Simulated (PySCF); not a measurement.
Delta-SCF ions had no search for a lower state. Excitations are Tamm–Dancoff values on a coarser integration grid. The basis has no diffuse functions, so Rydberg states are missing or too high.

## C₈H₇F₃O, SMILES `c1ccc(c(OC)c1)C(F)(F)F` (C–O–C–C torsion 0°) (charge 0, multiplicity 1)

Method: PySCF with PBE-D3(BJ)/def2-TZVP // PBE0-D3(BJ)/def2-SVP.

```json
{
 "HOMO": "-5.78 eV",
 "dipole_moment": "3.41 D",
 "HOMO–LUMO gap": "4.09 eV",
 "LUMO": "-1.69 eV",
 "S1 excitation (TDA)": "4.69 eV",
 "S1 oscillator strength": "0.048",
 "brightest of the four lowest singlets (TDA)": "5.75 eV",
 "T1 excitation (TDA)": "3.77 eV",
 "S1–T1 gap (TDA)": "0.92 eV",
 "vertical ionisation energy (Delta-SCF)": "8.45 eV",
 "total_energy": "-683.3605 Ha",
 "cost": "around 18 core-minutes (rough)"
}
```

```xyz
19

C     -2.4100    -1.3643    -0.1384
O     -1.6743    -0.1719    -0.1434
C     -0.3342    -0.2246    -0.1263
C      0.4054    -1.4112    -0.1034
C      1.7991    -1.3647    -0.0868
C      2.4721    -0.1481    -0.0928
C      1.7356     1.0355    -0.1157
C      0.3452     1.0105    -0.1324
C     -0.4424     2.2925    -0.1571
F     -1.2135     2.3859    -1.2437
F     -1.2399     2.4111     0.9078
F      0.3676     3.3593    -0.1597
H     -2.1927    -1.9816    -1.0273
H     -3.4681    -1.0760    -0.1548
H     -2.2147    -1.9606     0.7697
H     -0.1010    -2.3762    -0.0983
H      2.3609    -2.3017    -0.0690
H      3.5628    -0.1154    -0.0798
H      2.2422     2.0015    -0.1208
```
